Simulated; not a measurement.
Isolated molecules relaxed with PBE0-D4/def2-TZVP; ΔE leaves out vibrations. CCSD(T)/CBS is the MP2 limit (def2-TZVPP, def2-QZVPP) plus CCSD(T) − MP2 in def2-TZVPP, frozen cores. DFT in def2-TZVPP. B3LYP here is the variant with VWN-RPA as its local correlation; programs differ in this. For Ge outer-core shells are correlated without core-valence functions, which leaves a few kJ/mol of doubt a bond. Scalar relativity is left out up to krypton. One conformer a species, not always the lowest.

Reaction (redistribution): `[OH][GeH]([F])[SiH2]Cl` + `C[O][AlH2]` → `C[O][GeH]([OH])[F]` + `[AlH2][SiH2]Cl`

```tsv
level	ΔE (kJ/mol)	difference from CCSD(T)/CBS
PBE-D4	98.2	2.4
r2SCAN-D4	100.4	4.6
PBE0-D4	94.7	-1.1
ωB97X-V	94.2	-1.6
ωB97M-V	101.3	5.5
B2PLYP	100.4	4.6
PBE	97.3	1.5
r2SCAN	100.2	4.4
PBE0	93.8	-2.0
B3LYP	103.0	7.2
HF/def2-TZVPP	86.6	-9.2
CCSD/def2-TZVPP	90.9	-4.9
CCSD(T)/def2-TZVPP	91.2	-4.6
MP2/def2-QZVPP	100.0	4.2
SCS-MP2/def2-QZVPP	97.1	1.3
CCSD/CBS(def2)	95.5	-0.3
CCSD(T)/CBS	95.8	0
```

Largest T1 diagnostic among the species: 0.012.

From PBE to PBE0 (25 % exact exchange), in def2-TZVPP and without D4, ΔE moves by −3.5 kJ/mol. In def2-TZVPP, CCSD(T) changes the Hartree–Fock value by +4.5 kJ/mol (the triples alone add +0.3 kJ/mol) and MP2 changes it by +10.5 kJ/mol.

CCSD(T)/CBS has its own doubt, a few kJ/mol and more with outer-core shells, so smaller differences from it don't rank the levels.

Wall times of runs on species here (7 to 10 atoms): PBE-D4/def2-TZVPP single point (4 runs), 0.85 to 3.1 s each; B97M-V/def2-TZVPP single point (2 runs), 3.3 to 8.5 s each; wB97M-V/def2-TZVPP single point (4 runs), 3.4 to 14 s each; PBE0-D4/def2-TZVP vibrational analysis (2 runs), 27 to 69 s each. They ran on 2 to 4 threads of various AMD EPYC, Arm Neoverse and Intel Xeon processors. The hosts were shared with other jobs. The program was a development build.
